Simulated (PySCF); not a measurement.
GaH₅O₃, neutral, multiplicity 1.

```xyz
9

Ga     0.3118     0.3660     0.0000
H      1.7438     0.9819     0.0000
O     -0.7261     0.2313     1.4834
H     -0.4451     0.7337     2.2521
O     -0.7261     0.2313    -1.4834
H     -0.4451     0.7337    -2.2521
O      0.2283    -1.7470     0.0000
H     -0.3641    -1.7592    -0.7748
H     -0.3641    -1.7592     0.7748
```
Charge 0, spin multiplicity 1.

The structure is a stationary point at PBE0-D3(BJ)/def2-SVP. The structure was generated by enumeration; whether it is a known compound was not checked. One conformer was computed; it need not be the lowest.

Calculation: PBE/pcSseg-1 run with PySCF. Non-relativistic, no solvent.

Computed absolute GIAO shielding of each atom: isotropic value and principal components (ppm):
```csv
atom,σ(iso),σ11,σ22,σ33,span
Ga1,1433.3,1227.2,1481.1,1591.6,364.4
H2,25.8,19.8,19.9,37.9,18.1
O3,272.5,196.7,297.7,323.1,126.5
H4,29.8,22.2,24.0,43.1,20.9
O5,272.5,196.7,297.7,323.1,126.5
H6,29.8,22.2,24.0,43.1,20.9
O7,252.2,189.0,276.3,291.3,102.3
H8,27.7,19.6,26.5,37.0,17.4
H9,27.7,19.6,26.5,37.0,17.4
```
